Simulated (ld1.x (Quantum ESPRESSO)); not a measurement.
**Building the PAW potential for cerium (Ce) (PBE, scalar-relativistic).**

| Property | Result |
| --- | --- |
| Element | cerium (Ce) |
| Generator | ld1.x (Quantum ESPRESSO) 7.5 |
| Type | PAW |
| Functional | PBE |
| Relativity | scalar-relativistic |
| Frozen core | [Kr] 4d10 |
| Valence charge | 12 |
| Reference configuration | 4f1 5s2 5p6 5d1 6s1 6p0 (charge +1) |
| Partial waves | 5s (bound): rcut 2.15, rcutus 2.80 bohr; 6s (bound): rcut 2.15, rcutus 2.80 bohr; 5p (bound): rcut 2.40, rcutus 3.20 bohr; 6p (bound, empty): rcut 2.40, rcutus 3.20 bohr; 5d (bound): rcut 3.05, rcutus 3.75 bohr; 5d channel at 3.8 Ry: rcut 3.05, rcutus 3.75 bohr; 4f (bound): rcut 1.75, rcutus 1.85 bohr; 4f channel at -0.5 Ry: rcut 1.75, rcutus 1.85 bohr |
| Local potential | all-electron potential smoothed inside 2.30 bohr (lloc = -1) |
| Core correction | Bessel-smoothed model core, default radius (core density twice the valence density) |
| Augmentation charge | PSQ, radius 1.85 bohr |

Problem. Is a potential produced?

Solution. No. ld1.x (Quantum ESPRESSO) 7.5 stopped with "find_q: problem finding q": no Bessel wave vectors were found for the pseudised augmentation function at its matching radius.

Timing: the calculation behind this lasted 0.2 s of wall time on one thread (processor not recorded).
